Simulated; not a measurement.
Species: At81+. Configuration: [He] 2s2 (the NIST ground configuration). All-electron calculation, Dirac Kohn-Sham, LB94 model potential, spin-unpolarised, spherical densities, finite nucleus; Fermi nuclear charge, rms radius 5.5391 fm. Program: a radial shooting solver on a logarithmic mesh with Libxc functionals.

Normalised radial functions P(r) = r R(r) (large component), r in bohr:

```
   r/bohr * 2s1/2, o 2p1/2, + 2p3/2 (the largest magnitude, 4.19, reaches the edge; | marks zero, & curves that meet)
 0.000784                             +o   *
 0.000863                             +o    *
0.0009424                             +o    *
 0.001037                             +o    *
 0.001142                             +o     *
 0.001247                             +o     *
 0.001373                             +o      *
 0.001511                             +o      *
  0.00165                             +o       *
 0.001816                             + o      *
 0.001999                             + o       *
 0.002183                             + o       *
 0.002403                             |+o        *
 0.002645                             |+o        *
 0.002888                             |+ o        *
 0.003179                             |+ o        *
   0.0035                             |+ o         *
 0.003821                             |+  o        *
 0.004207                             | + o         *
  0.00463                             | + o         *
 0.005056                             | +  o        *
 0.005566                             |  +  o        *
 0.006127                             |  +  o        *
  0.00669                             |  +   o       *
 0.007364                             |   +   o     *
 0.008106                             |    +  o     *
 0.008852                             |    +   o    *
 0.009744                             |     +   o  *
  0.01073                             |      +   o*
  0.01171                             |       +  * o
  0.01289                             |        &    o
  0.01419                             |      *  +    o
   0.0155                             |    *      +    o
  0.01706                             |  *         +    o
  0.01878                             *              +   o
   0.0205                          *  |               +    o
  0.02257                       *     |                 +   o
  0.02484                    *        |                  +    o
  0.02713                 *           |                    +   o
  0.02986              *              |                     +   o
  0.03287           *                 |                       + o
   0.0359        *                    |                        + o
  0.03951      *                      |                        + o
  0.04349    *                        |                         +o
   0.0475   *                         |                         &
  0.05228  *                          |                        &
  0.05755   *                         |                      o +
  0.06284    *                        |                     o+
  0.06917     *                       |                  o  +
  0.07614        *                    |                o +
  0.08315          *                  |             o  +
  0.09153             *               |           o  +
   0.1007                *            |        o  +
     0.11                   *         |      o  +
   0.1211                     *       |    o +
   0.1333                        *    |   o+
   0.1456                         *   |  o+
   0.1602                           * | &
   0.1764                            *|o+
   0.1926                            *|&
    0.212                             &
```

2s1/2: eigenvalue -26791 eV, 1 radial node at r = 0.0189 bohr, <r> = 0.0611 bohr, 90 % of the charge inside 0.0958 bohr. 2p1/2 (empty): eigenvalue -26559 eV, 0 radial nodes, <r> = 0.0494 bohr, 90 % of the charge inside 0.0825 bohr. 2p3/2 (empty): eigenvalue -23638 eV, 0 radial nodes, <r> = 0.0580 bohr, 90 % of the charge inside 0.0936 bohr.

Cost: the run behind this needed 0.06 s of wall time on one thread (processor not recorded).
